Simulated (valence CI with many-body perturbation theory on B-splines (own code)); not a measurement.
**E1 transitions of Db¹⁰⁰⁺**

Computed by configuration interaction combined with many-body perturbation theory (CI+MBPT): three valence electrons over a frozen Dirac-Fock core [He], a basis of 11 s, 11 p, 10 d, 8 f, 5 g, 2 h functions for each j, with the one-electron correlation potential Σ1 (screened to all orders), the two-electron term Σ2, the three-electron term Σ3, Breit, model QED; selected single and double excitations, second order for the rest, scaled by the run's own slope (own B-spline code, finite nucleus).

The last digits are not significant, and no measured levels were compared; by estimate large intervals hold to a few tenths of a per cent, small ones and those within an open d or f shell to about a per cent.

Lines 1 to 50 of 586 in falling wavelength, among levels below 323560 × 10³ cm⁻¹, chosen from the strongest by gf and those to the six lowest levels. Wavelengths and rates use the calculated energies. Electric multipoles are in the length gauge with retardation, E1 and E2 with the static RPA response of the core. Weak lines are less certain than strong ones. Lines between different terms over intervals too small for the method are left out, as are lines whose strength nearly cancels. The highest levels of a list are the least certain.

Levels are named by their leading jj configuration (3d3/2^4 stands for four electrons in 3d with j = 3/2), which in mixed levels can hold well under half, so a name can repeat and another be missing. Letters in brackets count levels of one name in rising energy.

| λ vac (nm) | Upper | Lower | A (s⁻¹) | S (a.u.) |
| --- | --- | --- | --- | --- |
| 39.64 | (2s 2p1/2 5g9/2) J=9/2 [b] | (2s 2p1/2 5f7/2) J=7/2 [b] | 6.72e+08 | 2.06e-01 |
| 39.59 | (2p1/2^2 5g9/2) J=9/2 | (2p1/2^2 5f7/2) J=7/2 | 7.10e+08 | 2.17e-01 |
| 39.39 | (2s 2p1/2 5g9/2) J=9/2 [a] | (2s 2p1/2 5f7/2) J=7/2 [a] | 7.20e+08 | 2.17e-01 |
| 39.19 | (2s^2 5g9/2) J=9/2 | (2s^2 5f7/2) J=7/2 | 7.31e+08 | 2.17e-01 |
| 38.62 | (2s 2p1/2 5g9/2) J=11/2 | (2s 2p1/2 5f7/2) J=9/2 | 7.64e+08 | 2.61e-01 |
| 23.21 | (2s 2p1/2 5g7/2) J=7/2 [b] | (2s 2p1/2 5f5/2) J=5/2 [b] | 3.10e+09 | 1.53e-01 |
| 23.13 | (2p1/2^2 5g7/2) J=7/2 | (2p1/2^2 5f5/2) J=5/2 | 3.42e+09 | 1.67e-01 |
| 23.11 | (2s 2p1/2 5g7/2) J=7/2 [a] | (2s 2p1/2 5f5/2) J=5/2 [a] | 3.43e+09 | 1.67e-01 |
| 23.07 | (2s^2 5g7/2) J=7/2 | (2s^2 5f5/2) J=5/2 | 3.44e+09 | 1.67e-01 |
| 22.84 | (2s 2p1/2 5g7/2) J=9/2 | (2s 2p1/2 5f5/2) J=7/2 | 3.55e+09 | 2.09e-01 |
| 21.72 | (2p1/2^2 5f7/2) J=7/2 | (2p1/2^2 5d5/2) J=5/2 | 7.30e+09 | 2.95e-01 |
| 21.18 | (2s 2p1/2 5f7/2) J=5/2 | (2s 2p1/2 5d5/2) J=3/2 | 7.00e+09 | 1.97e-01 |
| 21.15 | (2s 2p1/2 5f7/2) J=7/2 [b] | (2s 2p1/2 5d5/2) J=5/2 [b] | 7.26e+09 | 2.71e-01 |
| 21.02 | (2s 2p1/2 5f7/2) J=7/2 [a] | (2s 2p1/2 5d5/2) J=5/2 [a] | 8.04e+09 | 2.95e-01 |
| 20.94 | (2s 2p1/2 5f7/2) J=9/2 | (2s 2p1/2 5d5/2) J=7/2 | 8.14e+09 | 3.69e-01 |
| 20.37 | (2s^2 5f7/2) J=7/2 | (2s^2 5d5/2) J=5/2 | 8.84e+09 | 2.95e-01 |
| 11.19 | (2s 2p1/2 4f7/2) J=5/2 | (2s 2p1/2 4d5/2) J=3/2 | 1.32e+10 | 5.49e-02 |
| 11.19 | (2p1/2^2 4f7/2) J=7/2 | (2p1/2^2 4d5/2) J=5/2 | 1.50e+10 | 8.27e-02 |
| 11.04 | (2s 2p1/2 4f7/2) J=7/2 [b] | (2s 2p1/2 4d5/2) J=5/2 [b] | 1.42e+10 | 7.54e-02 |
| 10.85 | (2s 2p1/2 4f7/2) J=7/2 [a] | (2s 2p1/2 4d5/2) J=5/2 [a] | 1.62e+10 | 8.20e-02 |
| 10.78 | (2s 2p1/2 5f5/2) J=3/2 | (2s 2p1/2 5d3/2) J=1/2 | 2.46e+10 | 6.08e-02 |
| 10.67 | (2s 2p1/2 4f7/2) J=9/2 | (2s 2p1/2 4d5/2) J=7/2 | 1.72e+10 | 1.03e-01 |
| 10.57 | (2s^2 4f7/2) J=7/2 | (2s^2 4d5/2) J=5/2 | 1.76e+10 | 8.21e-02 |
| 10.21 | (2s 2p1/2 5f5/2) J=5/2 [b] | (2s 2p1/2 5d3/2) J=3/2 [b] | 5.40e+10 | 1.70e-01 |
| 10.17 | (2p1/2^2 5f5/2) J=5/2 | (2p1/2^2 5d3/2) J=3/2 | 6.59e+10 | 2.05e-01 |
| 10.08 | (2s 2p1/2 5f5/2) J=5/2 [a] | (2s 2p1/2 5d3/2) J=3/2 [a] | 6.70e+10 | 2.03e-01 |
| 10.07 | (2s^2 5f5/2) J=5/2 | (2s^2 5d3/2) J=3/2 | 6.77e+10 | 2.05e-01 |
| 10.03 | (2s 2p1/2 5f5/2) J=7/2 | (2s 2p1/2 5d3/2) J=5/2 | 6.84e+10 | 2.73e-01 |
| 9.966 | (2s 2p1/2 5d5/2) J=3/2 | (2s 2p1/2 5p3/2) J=1/2 | 4.82e+10 | 9.42e-02 |
| 9.617 | (2p1/2^2 5d5/2) J=5/2 | (2p1/2^2 5p3/2) J=3/2 | 1.01e+11 | 2.65e-01 |
| 9.586 | (2s 2p1/2 5d5/2) J=7/2 | (2s 2p1/2 5p3/2) J=5/2 | 1.01e+11 | 3.52e-01 |
| 9.541 | (2s 2p1/2 5d5/2) J=5/2 [a] | (2s 2p1/2 5p3/2) J=3/2 [a] | 1.03e+11 | 2.64e-01 |
| 9.522 | (2s 2p1/2 5d5/2) J=5/2 [b] | (2s 2p1/2 5p3/2) J=3/2 [b] | 8.73e+10 | 2.23e-01 |
| 9.486 | (2s^2 5d5/2) J=5/2 | (2s^2 5p3/2) J=3/2 | 1.04e+11 | 2.63e-01 |
| 5.351 | (2s 2p1/2 4f5/2) J=3/2 | (2s 2p1/2 4d3/2) J=1/2 | 9.40e+10 | 2.84e-02 |
| 5.307 | (2s 2p1/2 4f5/2) J=5/2 [b] | (2s 2p1/2 4d3/2) J=3/2 [b] | 1.06e+11 | 4.68e-02 |
| 5.286 | (2p1/2^2 4f5/2) J=5/2 | (2p1/2^2 4d3/2) J=3/2 | 1.31e+11 | 5.75e-02 |
| 5.226 | (2s 2p1/2 4f5/2) J=5/2 [a] | (2s 2p1/2 4d3/2) J=3/2 [a] | 1.32e+11 | 5.60e-02 |
| 5.210 | (2s^2 4f5/2) J=5/2 | (2s^2 4d3/2) J=3/2 | 1.36e+11 | 5.67e-02 |
| 5.194 | (2s 2p1/2 4f5/2) J=7/2 | (2s 2p1/2 4d3/2) J=5/2 | 1.38e+11 | 7.65e-02 |
| 4.935 | (2s 2p1/2 4d5/2) J=7/2 | (2s 2p1/2 4p3/2) J=5/2 | 2.71e+11 | 1.29e-01 |
| 4.932 | (2p1/2^2 4d5/2) J=5/2 | (2p1/2^2 4p3/2) J=3/2 | 2.73e+11 | 9.71e-02 |
| 4.880 | (2s 2p1/2 4d5/2) J=5/2 [a] | (2s 2p1/2 4p3/2) J=3/2 [a] | 2.78e+11 | 9.57e-02 |
| 4.853 | (2s 2p1/2 4d5/2) J=5/2 [b] | (2s 2p1/2 4p3/2) J=3/2 [b] | 2.40e+11 | 8.12e-02 |
| 4.836 | (2s^2 4d5/2) J=5/2 | (2s^2 4p3/2) J=3/2 | 2.80e+11 | 9.39e-02 |
| 4.826 | (2s 2p1/2 4d5/2) J=3/2 | (2s 2p1/2 4p3/2) J=1/2 | 2.15e+11 | 4.77e-02 |
| 3.230 | (2s 2p1/2 2p3/2) J=5/2 | (2s^2 2p3/2) J=3/2 | 1.41e+10 | 1.41e-03 |
| 2.506 | (2p1/2^2 5p1/2) J=1/2 | (2s 2p1/2 5p1/2) J=1/2 [b] | 1.15e+12 | 1.78e-02 |
| 2.484 | (2p1/2^2 5d3/2) J=3/2 | (2s 2p1/2 5d3/2) J=1/2 | 2.15e+12 | 6.50e-02 |
| 2.481 | (2p1/2^2 5s) J=1/2 | (2s 2p1/2 5s) J=1/2 [b] | 8.32e+11 | 1.25e-02 |

The run behind this took 70 s of wall time on one thread of AMD EPYC 7R43 (Zen 3). The host was shared with other jobs, which can slow a run.
